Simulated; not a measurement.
Reactions of `NBCBr`.

Calculated with an electronic-structure code (gas phase, PBE0-D4/def2-TZVP geometries, no zero-point term in ΔE). CCSD(T)/CBS is the MP2 limit (def2-TZVPP, def2-QZVPP) plus CCSD(T) − MP2 in def2-TZVPP, frozen cores. This one scheme is used for every species, atoms too. No spin–orbit coupling; open shells (•) take unrestricted orbitals. Spin–orbit coupling would lower the free atoms: a little for B, C; clearly for Br. For Br outer-core shells are correlated without core-valence functions, so the limit isn't a true one: a few kJ/mol of doubt a bond, and 10 to 20 or more in all where bonds break to atoms. Scalar relativity is left out up to krypton. One conformer a species, not always the lowest. Close contacts that the SMILES don't draw, and that count in the energies: Br···B 2.32 Å in `BCBr`.

Task: Order these by ΔE at CCSD(T)/CBS, lowest first. (Estimate.)
A. `NBCBr` + `CNC` → `CN(C)BN` + `CBr`
B. `NBCBr` + `[CH3][AlH2]` → `[CH3][AlH][BH]N` + `CBr`
C. `NBCBr` + H₂ → `BCBr` + NH₃
D. `NBCBr` + H₂ → `CBr` + `BN`
E. `NBCBr` + `CCC` → `CCCBN` + `CBr`
F. `NBCBr` + `O[SiH3]` → `NBO[SiH3]` + `CBr`
G. `NBCBr` → B• + Br• + C• + 5 H• + N•

Result: F (-24.7 kcal/mol), A (-19.8 kcal/mol), D (-0.8 kcal/mol), E (+6.0 kcal/mol), B (+12.0 kcal/mol), C (+28.5 kcal/mol), G (+775.9 kcal/mol).

Largest T1 diagnostic: 0.014, for B•.

Wall-clock times of runs on species here (2 to 15 atoms): PBE0-D4/def2-TZVPP single point (14 runs), 0.05 to 6 s each; PBE0-D4/def2-TZVP vibrational analysis (13 runs), 0.15 s to 4.4 min each. They ran on 2 to 4 threads of various AMD EPYC and Arm Neoverse processors (where recorded). Some hosts were shared with other jobs. The program was a development build.
